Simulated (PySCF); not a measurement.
Species: C₇H₁₁NO₂.
Z-matrix (Å and degrees, PBE0-D3(BJ)/def2-SVP geometry), rows numbered from 1:
```
C 
C   1  1.3333
C   2  1.4975  1  124.69
N   3  1.4412  2  112.37  1   123.92
C   4  1.3670  3  122.29  2   118.80
O   5  1.2210  4  122.19  3     1.82
C   5  1.4784  4  114.50  3  -178.60
C   7  1.3466  5  117.80  4  -178.58
O   8  1.3276  7  128.33  5   179.71
C   9  1.4048  8  117.96  7     0.13
H   1  1.0954  2  121.32  3    -0.15
H   1  1.0930  2  121.67  3   179.07
H   2  1.0971  1  119.92  3   179.91
H   3  1.1045  2  110.14  1    -0.39
H   3  1.1022  2  110.51  1  -118.96
H   4  1.0109  3  118.43  2   -56.94
H   7  1.0920  5  119.69  4     1.03
H   8  1.0942  7  119.14  5    -0.29
H  10  1.0968  9  106.96  8   179.76
H  10  1.1037  9  111.17  8    60.45
H  10  1.1036  9  111.16  8   -60.94
```

Method: PBE0-D3(BJ)/def2-SVP geometry optimisation, gas phase in PySCF.

Take the most abundant isotopes and a rigid rotor. The values belong to one conformer with, in the numbering `[CH2:1]=[CH:2][CH2:3][NH:4][C:5](=[O:6])/[CH:7]=[CH:8]/[O:9][CH3:10]`, C1–C2–C3–N4 124°, C2–C3–N4–C5 119°, C3–N4–C5–O6 2°, N4–C5–C7–C8 -179°, C7–C8–O9–C10 0°.

Problem. Give the principal moments of inertia and the rotational constants in GHz.

Solution. Ia = 128.09, Ib = 1093.82, Ic = 1183.34 u·Å²; 505379 MHz·u·Å²/I gives 3945, 462.0 and 427.1 MHz, that is A = 3.9454, B = 0.4620, C = 0.4271 GHz.

Problem. Classify the top.

Solution. A near-prolate asymmetric top. Ray's parameter κ = (2B − A − C)/(A − C) = -0.980; −1 is the prolate and +1 the oblate limit.

Problem. Is it planar, by Δ = Ic − Ia − Ib?

Solution. Not planar: Δ = Ic − Ia − Ib = -38.57 u·Å². For a rigid frame Δ = −2 Σ m c², so Σ m c² = 19.29 u·Å² lies off the ab plane: 8.58 from hydrogen and 10.71 from heavier atoms. The atom farthest from that plane is 1.56 Å away.

Problem. Give the other two planar moments, Paa and Pbb, and the rms extents of the mass along the axes.

Solution. Paa = Σ m a² = (Ib + Ic − Ia)/2 = 1074.53 and Pbb = Σ m b² = (Ia + Ic − Ib)/2 = 108.81 u·Å². With the mass M = 141.08 u, the rms extents √(P/M) along a, b and c are 2.76, 0.88, 0.37 Å.

Problem. Predict some low-J microwave lines.

Solution. The dipole components are |μa| = 0.68 D, |μb| = 4.32 D, |μc| = 0.81 D. Intensities carry the squares of the components, which stand as 0.02 : 1.00 : 0.04 (a : b : c). Some lines, for components of 0.1 D or more:

```tsv
type	branch	J(Ka,Kc)	MHz	lower level (cm⁻¹)
a	Q	4(1,3) ← 4(1,4)	350	0.407
a	R	1(0,1) ← 0(0,0)	889	0.000
a	R	2(0,2) ← 1(0,1)	1778	0.030
a	R	3(0,3) ← 2(0,2)	2666	0.089
a	R	3(2,1) ← 2(2,0)	2668	0.556
b	Q	2(1,1) ← 2(0,2)	3554	0.089
a	R	4(0,4) ← 3(0,3)	3554	0.178
a	R	4(3,1) ← 3(3,0)	3557	1.229
a	R	4(1,3) ← 3(1,2)	3626	0.298
a	R	5(1,5) ← 4(1,4)	4357	0.407
a	R	5(3,2) ← 4(3,1)	4446	1.348
c	R	3(1,2) ← 2(0,2)	6273	0.089
b	R	4(1,4) ← 3(0,3)	6883	0.178
c	Q	5(2,4) ← 5(1,4)	10241	0.570
b	Q	5(2,3) ← 5(1,4)	10251	0.570
c	Q	4(2,3) ← 4(1,3)	10328	0.419
b	Q	2(2,0) ← 2(1,1)	10450	0.207
b	Q	2(2,1) ← 2(1,2)	10555	0.204
b	R	2(2,1) ← 1(1,0)	12263	0.147
c	R	2(2,1) ← 1(1,1)	12298	0.146
b	R	5(2,4) ← 4(1,3)	14773	0.419
b	Q	3(3,1) ← 3(2,2)	17504	0.645
b	R	4(3,1) ← 3(2,2)	21061	0.645
c	R	4(4,0) ← 3(3,0)	28062	1.229
c	R	5(4,1) ← 4(3,1)	28951	1.348
b	Q	5(5,1) ← 5(4,2)	31507	2.313
c	R	5(5,1) ← 4(4,1)	35953	2.165
b	R	5(5,0) ← 4(4,1)	35953	2.165
```

Problem. Estimate the classical rotational partition function at 10 K, 200 K and 298.15 K.

Solution. Point group C1, symmetry number σ = 1; q = (√π/σ)·√((kT/h)³/(ABC)), k/h = 20836.6 MHz/K: 6040 at 10 K, 540000 at 200 K, 984000 at 298.15 K.

Not checked by PBE0-D3(BJ)/def2-SVP frequencies. Constants of a rigid frame at the computed geometry: no zero-point averaging, no centrifugal distortion. A rigid rotor knows nothing of internal rotation, which can split or shift real lines. Quadrupole hyperfine structure (14N) is left out.

Timing: the PBE0-D3(BJ)/def2-SVP geometry optimisation behind this (21 atoms in its input) needed 3.2 min (wall time) on one thread of Intel Xeon Platinum 8488C, with a peak memory of 0.88 GiB. The host was shared, so the time is rough.
